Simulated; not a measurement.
Results of a calculation; reference values are marked as such.
I4+, 49 electrons, occupied as [Kr] 4d10 5s2 6s1 (not the ground configuration). Code: a radial shooting solver on a logarithmic mesh with Libxc functionals. Model: Dirac Kohn-Sham, exchange-only B88, spin-unpolarised, spherical densities, point nucleus.

Radial electron density D(r) = 4 pi r^2 rho(r):

r (bohr)  D(r) (e/bohr)
0.001997          6.349
0.002684          10.19
0.003609          15.94
0.004852          24.12
0.006524          34.88
0.008841          47.87
0.01189           60.16
0.01598           68.39
0.02149           69.30
0.02889           63.99
0.03884           60.73
0.05222           69.07
0.07077           85.02
0.09515           86.82
0.1279            70.21
0.172             63.93
0.2312            74.23
0.3109            61.59
0.418             31.14
0.5665            25.20
0.7616            27.39
1.024             16.44
1.377             6.409
1.851             2.219
2.488            0.6881
3.346            0.4886
4.534            0.2352
6.096           0.02875
8.196         0.0006505

D(r) has 4 maxima, at r = 0.0192, 0.0844, 0.243, 0.697 bohr, and minima at 0.0373, 0.160, 0.511 bohr, inside which lie 2.02, 11.23, 28.97 electrons.

Time and hardware: the calculation behind this took 0.14 s of wall time on one thread (processor not recorded).
